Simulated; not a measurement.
ZnMe(OMe) (C₂H₆OZn). Total charge 0; singlet. Geometry PBE-D4/def2-SVP.

```csv
atom,x (Å),y (Å),z (Å)
Zn1,0.540,0.262,0.171
C2,1.188,1.942,0.853
H3,0.600,2.789,0.445
H4,2.249,2.093,0.569
H5,1.118,1.975,1.959
O6,0.116,-1.360,-0.460
C7,-1.164,-1.807,-0.801
H8,-1.652,-1.218,-1.621
H9,-1.888,-1.818,0.055
H10,-1.107,-2.859,-1.170
```

**Question.** Estimate the orbital energies around the gap (eV) with BLYP-D4/def2-TZVP, r2SCAN-D4/def2-TZVP, r2SCAN-D4/def2-TZVPD, PBE0-D4/def2-TZVP, CAM-B3LYP-D4/def2-TZVP.

**Answer.** 
```json
{"orbital": "HOMO−13", "BLYP-D4/def2-TZVP": "-15.67", "r2SCAN-D4/def2-TZVP": "-16.65", "r2SCAN-D4/def2-TZVPD": "-16.66", "PBE0-D4/def2-TZVP": "-18.08", "CAM-B3LYP-D4/def2-TZVP": "-19.70"}
{"orbital": "HOMO−12", "BLYP-D4/def2-TZVP": "-12.10", "r2SCAN-D4/def2-TZVP": "-12.57", "r2SCAN-D4/def2-TZVPD": "-12.58", "PBE0-D4/def2-TZVP": "-14.53", "CAM-B3LYP-D4/def2-TZVP": "-16.09"}
{"orbital": "HOMO−11", "BLYP-D4/def2-TZVP": "-11.64", "r2SCAN-D4/def2-TZVP": "-12.09", "r2SCAN-D4/def2-TZVPD": "-12.09", "PBE0-D4/def2-TZVP": "-14.40", "CAM-B3LYP-D4/def2-TZVP": "-15.98"}
{"orbital": "HOMO−10", "BLYP-D4/def2-TZVP": "-11.60", "r2SCAN-D4/def2-TZVP": "-12.05", "r2SCAN-D4/def2-TZVPD": "-12.05", "PBE0-D4/def2-TZVP": "-14.39", "CAM-B3LYP-D4/def2-TZVP": "-15.98"}
{"orbital": "HOMO−9", "BLYP-D4/def2-TZVP": "-11.46", "r2SCAN-D4/def2-TZVP": "-11.89", "r2SCAN-D4/def2-TZVPD": "-11.90", "PBE0-D4/def2-TZVP": "-14.33", "CAM-B3LYP-D4/def2-TZVP": "-15.90"}
{"orbital": "HOMO−8", "BLYP-D4/def2-TZVP": "-11.46", "r2SCAN-D4/def2-TZVP": "-11.89", "r2SCAN-D4/def2-TZVPD": "-11.90", "PBE0-D4/def2-TZVP": "-14.33", "CAM-B3LYP-D4/def2-TZVP": "-15.89"}
{"orbital": "HOMO−7", "BLYP-D4/def2-TZVP": "-10.06", "r2SCAN-D4/def2-TZVP": "-10.49", "r2SCAN-D4/def2-TZVPD": "-10.51", "PBE0-D4/def2-TZVP": "-11.87", "CAM-B3LYP-D4/def2-TZVP": "-13.44"}
{"orbital": "HOMO−6", "BLYP-D4/def2-TZVP": "-9.90", "r2SCAN-D4/def2-TZVP": "-10.38", "r2SCAN-D4/def2-TZVPD": "-10.40", "PBE0-D4/def2-TZVP": "-11.63", "CAM-B3LYP-D4/def2-TZVP": "-13.21"}
{"orbital": "HOMO−5", "BLYP-D4/def2-TZVP": "-9.65", "r2SCAN-D4/def2-TZVP": "-10.10", "r2SCAN-D4/def2-TZVPD": "-10.12", "PBE0-D4/def2-TZVP": "-11.33", "CAM-B3LYP-D4/def2-TZVP": "-12.84"}
{"orbital": "HOMO−4", "BLYP-D4/def2-TZVP": "-9.34", "r2SCAN-D4/def2-TZVP": "-9.76", "r2SCAN-D4/def2-TZVPD": "-9.77", "PBE0-D4/def2-TZVP": "-10.94", "CAM-B3LYP-D4/def2-TZVP": "-12.42"}
{"orbital": "HOMO−3", "BLYP-D4/def2-TZVP": "-9.22", "r2SCAN-D4/def2-TZVP": "-9.63", "r2SCAN-D4/def2-TZVPD": "-9.64", "PBE0-D4/def2-TZVP": "-10.87", "CAM-B3LYP-D4/def2-TZVP": "-12.34"}
{"orbital": "HOMO−2", "BLYP-D4/def2-TZVP": "-7.34", "r2SCAN-D4/def2-TZVP": "-7.64", "r2SCAN-D4/def2-TZVPD": "-7.66", "PBE0-D4/def2-TZVP": "-8.62", "CAM-B3LYP-D4/def2-TZVP": "-10.06"}
{"orbital": "HOMO−1", "BLYP-D4/def2-TZVP": "-5.94", "r2SCAN-D4/def2-TZVP": "-6.28", "r2SCAN-D4/def2-TZVPD": "-6.31", "PBE0-D4/def2-TZVP": "-7.42", "CAM-B3LYP-D4/def2-TZVP": "-8.86"}
{"orbital": "HOMO", "BLYP-D4/def2-TZVP": "-5.55", "r2SCAN-D4/def2-TZVP": "-5.90", "r2SCAN-D4/def2-TZVPD": "-5.93", "PBE0-D4/def2-TZVP": "-7.11", "CAM-B3LYP-D4/def2-TZVP": "-8.59"}
{"orbital": "LUMO", "BLYP-D4/def2-TZVP": "-1.11", "r2SCAN-D4/def2-TZVP": "-0.77", "r2SCAN-D4/def2-TZVPD": "-0.86", "PBE0-D4/def2-TZVP": "-0.34", "CAM-B3LYP-D4/def2-TZVP": "0.43"}
{"orbital": "LUMO+1", "BLYP-D4/def2-TZVP": "-0.55", "r2SCAN-D4/def2-TZVP": "-0.17", "r2SCAN-D4/def2-TZVPD": "-0.28", "PBE0-D4/def2-TZVP": "0.19", "CAM-B3LYP-D4/def2-TZVP": "0.91"}
{"orbital": "LUMO+2", "BLYP-D4/def2-TZVP": "-0.46", "r2SCAN-D4/def2-TZVP": "-0.12", "r2SCAN-D4/def2-TZVPD": "-0.21", "PBE0-D4/def2-TZVP": "0.24", "CAM-B3LYP-D4/def2-TZVP": "0.95"}
{"orbital": "LUMO+3", "BLYP-D4/def2-TZVP": "0.84", "r2SCAN-D4/def2-TZVP": "1.65", "r2SCAN-D4/def2-TZVPD": "0.70", "PBE0-D4/def2-TZVP": "1.62", "CAM-B3LYP-D4/def2-TZVP": "2.30"}
{"orbital": "LUMO+4", "BLYP-D4/def2-TZVP": "1.36", "r2SCAN-D4/def2-TZVP": "2.23", "r2SCAN-D4/def2-TZVPD": "1.23", "PBE0-D4/def2-TZVP": "2.29", "CAM-B3LYP-D4/def2-TZVP": "3.09"}
{"orbital": "LUMO+5", "BLYP-D4/def2-TZVP": "2.20", "r2SCAN-D4/def2-TZVP": "3.04", "r2SCAN-D4/def2-TZVPD": "1.33", "PBE0-D4/def2-TZVP": "3.07", "CAM-B3LYP-D4/def2-TZVP": "3.88"}
```

Wall-clock times with 10 atoms in the input: BLYP-D4/def2-TZVP single point, 1.7 s; PBE0-D4/def2-TZVP single point, 2.4 s; CAM-B3LYP-D4/def2-TZVP single point, 2.9 s; r2SCAN-D4/def2-TZVP single point, 3.7 s; r2SCAN-D4/def2-TZVPD single point, 3.8 s. They ran on 4 threads of Intel Xeon at 2.7 GHz. Launch command: `dft run in.yaml --threads 4 --pin off --events-out ev --progress --plain --max-ram 3916MiB`. This isn't a like-for-like benchmark. The hosts were shared, so the times are rough. The program was a development build.
